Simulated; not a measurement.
Reactions of `O[SiH](O)N[SiH](Cl)Cl`.

Isolated molecules relaxed with PBE0-D4/def2-TZVP; ΔE leaves out vibrations. CCSD(T)/CBS adds triple-zeta CCSD(T) − MP2 to the extrapolated MP2 energy (def2 sets, frozen cores). This one scheme is used for every species. DFT in def2-TZVPP. def2 core potentials past Kr. For Sn outer-core shells are correlated without core-valence functions, which leaves a few kJ/mol of doubt a bond. One conformer a species, not always the lowest.

```tsv
reaction	CCSD(T)/CBS(def2) (kcal/mol)
`O[SiH](O)N[SiH](Cl)Cl` + `S[SiH2]Cl` → `Cl[SiH2]S[SiH](Cl)Cl` + `N[SiH](O)O`	3.1
`O[SiH](O)N[SiH](Cl)Cl` + `[OH][SnH2][OH]` → `O[SiH](O)N[SiH](O)Cl` + `[OH][SnH2][Cl]`	-19.9
`O[SiH](O)N[SiH](Cl)Cl` + `OC(F)(F)F` → `FC(F)(F)O[SiH](Cl)Cl` + `N[SiH](O)O`	?
`O[SiH](O)N[SiH](Cl)Cl` + `CF` → `O[SiH](O)CF` + `N[SiH](Cl)Cl`	23.8
`O[SiH](O)N[SiH](Cl)Cl` + `O[Si](O)(F)F` → `O[SiH](O)O[Si](O)(F)F` + `N[SiH](Cl)Cl`	?
`O[SiH](O)N[SiH](Cl)Cl` + `CNC` → `CN(C)[SiH](O)O` + `N[SiH](Cl)Cl`	2.1
`O[SiH](O)N[SiH](Cl)Cl` + `C[SiH](F)S[SiH](O)O` → `O[SiH](O)S[SiH](O)O` + `C[SiH](F)N[SiH](Cl)Cl`	0.2
`O[SiH](O)N[SiH](Cl)Cl` + `O[SiH2]O` → `O[SiH2]O[SiH](Cl)Cl` + `N[SiH](O)O`	-12.2
`O[SiH](O)N[SiH](Cl)Cl` + `[SiH3]C[SiH](Cl)Cl` → `O[SiH](O)C[SiH](Cl)Cl` + `[SiH3]N[SiH](Cl)Cl`	2.0
`O[SiH](O)N[SiH](Cl)Cl` + `C=C[SiH2]S` → `C=C[SiH2]S[SiH](Cl)Cl` + `N[SiH](O)O`	?
```

(1) Fill in the missing values. (Estimate.)

Largest T1 diagnostic: 0.014, for `[OH][SnH2][OH]`.

## Answers

(1) The calculation gave: `O[SiH](O)N[SiH](Cl)Cl` + `OC(F)(F)F` → `FC(F)(F)O[SiH](Cl)Cl` + `N[SiH](O)O`: -3.4 kcal/mol; `O[SiH](O)N[SiH](Cl)Cl` + `O[Si](O)(F)F` → `O[SiH](O)O[Si](O)(F)F` + `N[SiH](Cl)Cl`: -15.1 kcal/mol; `O[SiH](O)N[SiH](Cl)Cl` + `C=C[SiH2]S` → `C=C[SiH2]S[SiH](Cl)Cl` + `N[SiH](O)O`: +1.3 kcal/mol.

Wall-clock times of runs on species here (5 to 15 atoms): PBE0-D4/def2-TZVPP single point (26 runs), 0.55 to 13 s each on 2 to 4 threads, plus one NVIDIA H100 GPU for 12 of the runs; PBE0-D4/def2-TZVP vibrational analysis (13 runs), 7.5 s to 4 min each on 2 to 4 threads. They ran on various AMD EPYC and Arm Neoverse processors (where recorded). Some hosts and some GPUs were shared with other jobs. The program was a development build.
